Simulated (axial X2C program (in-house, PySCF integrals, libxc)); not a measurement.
**Photoelectron levels of CnH⁻ by EOM-IP-CCSD**

Computed with an axial X2C code built on PySCF integrals: two-component X2C with atomic mean-field Coulomb and Gaunt terms, Gaussian nuclei, basis Cn dyall-acv3z, H dyall-av3z with contracted cores.

R = 1.742 Å (near the PBE0 minimum at charge -1 of the determinant lowest at the starting distance; the state shown can have its own minimum elsewhere).

Hartree–Fock spinors of CnH⁻ (one of each Kramers pair; a window near the gap, which can cut inner shells):

```json
{"ω": "3/2", "occupied": "yes", "ε (eV)": "-9.53", "character": "99% Cn d"}
{"ω": "1/2", "occupied": "yes", "ε (eV)": "-8.34", "character": "42% Cn d, 32% Cn s, 19% H s"}
{"ω": "1/2", "occupied": "yes", "ε (eV)": "-6.23", "character": "71% Cn d, 20% Cn s, 4% H p"}
{"ω": "3/2", "occupied": "yes", "ε (eV)": "-6.11", "character": "96% Cn d"}
{"ω": "5/2", "occupied": "yes", "ε (eV)": "-6.08", "character": "99% Cn d"}
{"ω": "1/2", "occupied": "yes", "ε (eV)": "-1.34", "character": "59% Cn p, 16% H s, 9% Cn s"}
{"ω": "1/2", "occupied": "no", "ε (eV)": "2.08", "character": "98% Cn p"}
{"ω": "3/2", "occupied": "no", "ε (eV)": "2.12", "character": "100% Cn p"}
{"ω": "1/2", "occupied": "no", "ε (eV)": "2.12", "character": "100% Cn p"}
{"ω": "1/2", "occupied": "no", "ε (eV)": "3.72", "character": "93% H s"}
{"ω": "1/2", "occupied": "no", "ε (eV)": "4.99", "character": "56% Cn p, 35% Cn s, 6% Cn d"}
{"ω": "3/2", "occupied": "no", "ε (eV)": "5.21", "character": "97% Cn p, 3% H p"}
```

Vertical detachment energies of CnH⁻ to the states of CnH:

| Ω of CnH | vertical detachment energy (eV) | above lowest (cm⁻¹) | ionised spinor | one-hole weight |
| --- | --- | --- | --- | --- |
| 1/2 | 1.463 | 0 | 45% Cn pσ, 17% H sσ, 14% Cn pπ | 0.94 |
| 3/2 | 5.441 | 32083 | 76% Cn dπ, 20% Cn dδ | 0.92 |
| 5/2 | 5.487 | 32457 | 99% Cn dδ | 0.92 |

Task: How far does the lowest EOM-IP-CCSD energy lie from the Koopmans value −ε of the highest filled spinor?

Result: 1.463 eV against 1.34 eV, a shift of 0.12 eV: relaxation of the final state lowers the energy and the loss of correlation raises it.

This point took 12 s on 1 thread of Intel(R) Xeon(R) Processor @ 2.30GHz, on a shared host.

Reference electrons by ω block (each with its −ω partner): 1/2: 30, 3/2: 17, 5/2: 8, 7/2: 2. 14 electrons of CnH⁻ correlated (inner shells frozen), 94 natural virtual spinors (a truncated set); levels can be off by some tenths of an eV. Roots sought by Ω: (1/2: 4, 3/2: 3, 5/2: 1); the list ends where they run out and leaves out roots under 60 % one-particle weight. The solver can skip a root, and states that need a further excitation, which the method places far too high, are missing though they may lie low or lowest. T1 of the reference 0.015 (Lee–Taylor). Number of frozen shells: Cn 6 s, 5 p, 3 d, 2 f; H none.
